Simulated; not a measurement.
Total energies of `Fc1cccnc1`.

```tsv
atom	x (Å)	y (Å)	z (Å)
F1	-2.003	-0.369	-1.562
C2	-0.968	-0.246	-0.727
C3	-0.296	0.954	-0.635
C4	0.769	1.015	0.249
C5	1.096	-0.117	0.982
N6	0.439	-1.267	0.883
C7	-0.580	-1.332	0.039
H8	-0.602	1.801	-1.237
H9	1.337	1.929	0.368
H10	1.926	-0.096	1.682
H11	-1.118	-2.272	-0.043
```

Charge 0, multiplicity 1. Geometry: relaxed with PBE0-D4/def2-TZVP. Basis def2-TZVPP.

RPA on PBE orbitals: Hartree–Fock energy of these orbitals -345.61053 Eh, correlation -1.88258 Eh (frozen core).

```tsv
functional	energy without D4 (Eh)	D4 term (kJ/mol)
LDA (SPW92)	-344.82101	–
PBE	-347.25484	-26.7
revPBE	-347.55559	-92.4
BLYP	-347.56099	-60.6
r2SCAN	-347.47485	-6.6
r2SCANh	-347.45578	-6.9
HSE06 (plane-wave form)	-347.25112	-20.6
ωB97X-V	-347.54733	–
ωB97M-V	-347.54262	–
B2PLYP	-347.39398	–
```

Q: Give the same for B97M-V, PBE0, B3LYP, r2SCAN0, BHLYP, CAM-B3LYP, LC-ωPBE, PBE-QIDH. (An estimate is asked.)

A: the program gave:
```json
{"functional": "B97M-V", "energy without D4 (Eh)": "-347.62406", "D4 term (kJ/mol)": "–"}
{"functional": "PBE0", "energy without D4 (Eh)": "-347.26827", "D4 term (kJ/mol)": "-22.3"}
{"functional": "B3LYP", "energy without D4 (Eh)": "-347.65995", "D4 term (kJ/mol)": "-43.0"}
{"functional": "r2SCAN0", "energy without D4 (Eh)": "-347.42861", "D4 term (kJ/mol)": "-7.6"}
{"functional": "BHLYP", "energy without D4 (Eh)": "-347.46842", "D4 term (kJ/mol)": "-30.0"}
{"functional": "CAM-B3LYP", "energy without D4 (Eh)": "-347.50276", "D4 term (kJ/mol)": "-22.2"}
{"functional": "LC-ωPBE", "energy without D4 (Eh)": "-347.41622", "D4 term (kJ/mol)": "–"}
{"functional": "PBE-QIDH", "energy without D4 (Eh)": "-347.21064", "D4 term (kJ/mol)": "–"}
```

B3LYP takes the VWN-RPA correlation (the form of Gaussian; ORCA's B3LYP/G). HSE06 is the plane-wave form, built on full-range PBE exchange. The double hybrids freeze the cores in their second-order part.

LC-ωPBE has ω = 0.4 bohr⁻¹.

Wall times of runs on this molecule (11 atoms): LC-wPBE/def2-TZVPP single point, 2.7 s; PBE0-D4/def2-TZVPP single point, 2.8 s; wB97X-V/def2-TZVPP single point, 7 s; wB97M-V/def2-TZVPP single point, 11 s; PBE0-D4/def2-TZVP relaxation, 22 s; PBE0-D4/def2-TZVP vibrational analysis, 2.9 min. They ran on 4 threads of AMD EPYC 7B13. The hosts were shared, and the program was a development build.
